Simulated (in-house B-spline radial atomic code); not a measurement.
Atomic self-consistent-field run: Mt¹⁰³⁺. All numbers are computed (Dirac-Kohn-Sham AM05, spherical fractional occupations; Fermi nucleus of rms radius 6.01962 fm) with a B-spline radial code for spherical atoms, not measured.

Command:
```bash
python run_scf.py task.json out
```
Settings (nuclear radius in fm, mass in u):
```
Z                109
configuration    [He] 2s2 2p2
hamiltonian      dirac
method           am05
spin_polarised   False
nucleus          fermi
rms_radius       6.01962
atomic_mass      277.15353
speed_of_light   137.035999084
```

Output (hartree, bohr):
```
 radial grid: 48 intervals, B-splines of order 8, outer radius 0.3857 bohr

 iter        energy (Eh)    residual
    1      -21453.704173    1.55e+01
    2      -21465.626727    1.92e-01
    3      -21465.629829    9.41e-02
    4      -21465.630575    4.62e-02
    5      -21465.630810    8.49e-04
    6      -21465.630810    1.23e-05
    7      -21465.630810    7.23e-07

 total energy                    -21465.63081
 kinetic                           33897.0189
 electron-nucleus                 -55842.4980
 Hartree                             633.3239
 exchange-correlation               -153.4755

 first-order corrections (not in the total)
   Gaunt                            36.2414
   retardation                      -1.9443
   frequency dependence             -0.5368
   self-energy                      66.6764
   Uehling                         -23.3496
   Wichmann-Kroll                    1.4400
   recoil                            0.0360

 orbital      occ     eigenvalue          <r>       <r^2>       <1/r>       <r^4>       r_max    small
 1s1/2      2.000     -7091.5040    0.0103199 0.000154329     173.894 7.33618e-08    0.005673  1.92e-01
 2s1/2      2.000     -1804.3757    0.0413922  0.00210219     47.4379 8.10332e-06     0.03595  4.92e-02
 2p1/2      0.667     -1787.8748    0.0321763   0.0013507     47.8692 4.16138e-06     0.02369  4.94e-02
 2p3/2      1.333     -1422.2052    0.0442868  0.00238386     28.7729 1.10176e-05     0.03473  3.90e-02
```

Run time, properties included: 0.23 s on 1 thread of Arm Neoverse V2, with other jobs on the host.

For the Dirac Hamiltonian the kinetic term is c α·p + (β - 1)c².
